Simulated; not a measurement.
Basis-set series for CH₅B₂Cl, SMILES `BB(C)Cl`. The species carries charge 0 and has multiplicity 1. The geometry is a stationary point of PBE0-D4/def2-TZVP.

```xyz
9

B     1.279   -1.016   -0.060
B     0.293    0.311    0.079
C    -1.255    0.443    0.024
Cl    1.266    1.787    0.269
H     1.660   -1.613    0.907
H     1.690   -1.391   -1.121
H    -1.632    1.249    0.658
H    -1.515    0.712   -1.009
H    -1.785   -0.484    0.252
```

```tsv
functional	basis	functions	energy (Eh)	HOMO (eV)	LUMO (eV)
PBE0-D4	def2-SVP	85	-550.53577	-7.83	-1.70
PBE0-D4	def2-TZVPP	205	-550.79124	-7.94	-1.85
ωB97M-V	def2-SVP	85	-550.72228	-10.04	0.37
ωB97M-V	def2-TZVPP	205	-550.98337	-10.19	0.09
```

Give the rows for def2-QZVPP. (Estimate.)

The program gave:
| functional | basis | functions | energy (Eh) | HOMO (eV) | LUMO (eV) |
| --- | --- | --- | --- | --- | --- |
| PBE0-D4 | def2-QZVPP | 391 | -550.81022 | -7.96 | -1.88 |
| ωB97M-V | def2-QZVPP | 391 | -551.00143 | -10.21 | 0.01 |

Positive LUMOs are unbound and depend on the basis.

Wall times of runs on this molecule (9 atoms): PBE0-D4/def2-SVP single point, 1.1 s; PBE0-D4/def2-QZVPP single point, 9 s; wB97M-V/def2-TZVPP single point, 13 s; PBE0-D4/def2-TZVP vibrational analysis, 2.2 min. They ran on 2 threads of Arm Neoverse V1. The hosts were shared, so the times are rough. The program was a development build.
